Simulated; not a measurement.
All-electron atom: Eu II in [Xe] 4f7 6s1.

All-electron calculation, Dirac Kohn-Sham, PBE, spin-unpolarised, spherical densities, finite nucleus; open shells fill j = l - 1/2 first; Fermi nuclear charge, rms radius 5.1115 fm. Program: a radial shooting solver on a logarithmic mesh with Libxc functionals.

Energy parts (eV):
total: -295277.16
kinetic: 321022.89
electron-nucleus: -724204.71
Hartree: 114518.80
exchange-correlation: -6614.14

Orbitals (lengths in bohr, moments of r in powers of bohr; r(90%) holds 90 % of the orbital's charge):
| orbital | occ. | eigenvalue (eV) | r(90%) | <1/r> |
|---|---|---|---|---|
| 1s1/2 | 2 | -48319.11 | 0.0403 | 70.22 |
| 2s1/2 | 2 | -7935.699 | 0.147 | 16.72 |
| 2p1/2 | 2 | -7529.384 | 0.130 | 16.70 |
| 2p3/2 | 4 | -6881.359 | 0.139 | 14.82 |
| 3s1/2 | 2 | -1750.685 | 0.366 | 6.087 |
| 3p1/2 | 2 | -1575.096 | 0.359 | 6.002 |
| 3p3/2 | 4 | -1442.999 | 0.377 | 5.528 |
| 3d3/2 | 4 | -1139.011 | 0.349 | 5.404 |
| 3d5/2 | 6 | -1110.268 | 0.354 | 5.285 |
| 4s1/2 | 2 | -352.2805 | 0.814 | 2.538 |
| 4p1/2 | 2 | -284.4456 | 0.843 | 2.431 |
| 4p3/2 | 4 | -255.3205 | 0.886 | 2.271 |
| 4d3/2 | 4 | -143.6441 | 0.975 | 2.050 |
| 4d5/2 | 6 | -138.4211 | 0.991 | 2.010 |
| 5s1/2 | 2 | -50.7580 | 1.99 | 0.9625 |
| 5p1/2 | 2 | -32.6181 | 2.29 | 0.8433 |
| 5p3/2 | 4 | -28.8235 | 2.44 | 0.7862 |
| 4f5/2 | 6 | -9.0564 | 1.70 | 1.417 |
| 6s1/2 | 1 | -8.5170 | 5.61 | 0.3256 |
| 4f7/2 | 1 | -8.4425 | 1.74 | 1.396 |
| 5d3/2 | 0 | -7.2545 | 4.45 | 0.4704 |
| 5d5/2 | 0 | -7.0166 | 4.57 | 0.4577 |
| 6p1/2 | 0 | -5.5710 | 6.99 | 0.2600 |
| 6p3/2 | 0 | -5.2383 | 7.31 | 0.2475 |

The highest occupied level is 4f7/2 at -8.442 eV. The density falls to 0.001 e/bohr^3 at r = 4.51 bohr. The electron density at the nucleus is 5.792e+05 e/bohr^3. Summed over all electrons, <r^2> = 57.53 bohr^2, which gives a Langevin (diamagnetic) susceptibility term of -45.6 x 10^-6 cm^3/mol.

Time and hardware: the run behind this took 0.27 s of wall time on one thread (processor not recorded).
